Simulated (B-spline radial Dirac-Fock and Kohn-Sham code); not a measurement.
**Dipole and non-dipole photoemission parameters of Pu⁵⁺ 3p3/2**

System: the Pu⁵⁺ ion, configuration [Rn] 5f3; threshold 4618.3 eV (orbital energy of the model). These are calculated numbers from a radial atomic solver; the model is Dirac-Hartree-Slater photoionisation with a Latter tail; cross sections with all multipoles, angular parameters from the dipole term and its interference with E2.

| hν (eV) | σ (kb) | β | γ | δ |
| --- | --- | --- | --- | --- |
| 4650 | 65.4 | 0.175 | -0.159 | 0.276 |
| 4850 | 61.6 | 0.673 | 0.269 | 0.187 |
| 6000 | 42.4 | 1.296 | 0.170 | 0.031 |
| 6310 | 38.7 | 1.362 | 0.100 | 0.023 |
| 6390 | 37.8 | 1.376 | 0.084 | 0.022 |
| 8047.8 | ? | ? | ? | ? |
| 8860 | 19.7 | 1.607 | -0.080 | 0.022 |
| 11700 | 10.8 | 1.693 | 0.123 | 0.036 |
| 12300 | 9.66 | 1.703 | 0.186 | 0.039 |

Q: Give the values at Cu Kα (8047.8 eV).

A: σ = 24.0 kb, β = 1.559, γ = -0.082, δ = 0.018.
